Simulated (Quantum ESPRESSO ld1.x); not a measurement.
Results of a calculation; reference values are marked as such.
Problem. All-electron atom: Es29+ in [Xe] 4f14 5d2 (the NIST ground configuration). Level of theory: Dirac Kohn-Sham, PBE, spin-unpolarised, spherical densities, point nucleus; open shells fill j = l - 1/2 first (ld1.x of Quantum ESPRESSO 7.5).

Spin-orbit splittings of the eigenvalues, e(l+1/2) - e(l-1/2), with zeta = 2 splitting/(2l+1) and mean radii in bohr:

shell  occ.  splitting (eV)  zeta (eV)  <r> j=l-1/2  <r> j=l+1/2
2p        6            5558       3706      0.04023      0.05148
3p        6            1308      872.2       0.1227       0.1428
3d       10           253.1      101.3       0.1225       0.1283
4p        6           358.4      238.9       0.2792       0.3167
4d       10           64.51      25.80       0.3097       0.3203
4f       14           18.15      5.186       0.3011       0.3061
5p        6               ?          ?       0.5610       0.6202
5d        2           19.16      7.662       0.6453       0.6609

Estimate the 5p splitting.

Solution. 108.7 eV (zeta = 72.46 eV).

Time and hardware: the run behind this took 0.84 s of wall time on one thread of Intel Xeon at 2.6 GHz. The host was shared, so the time is rough.
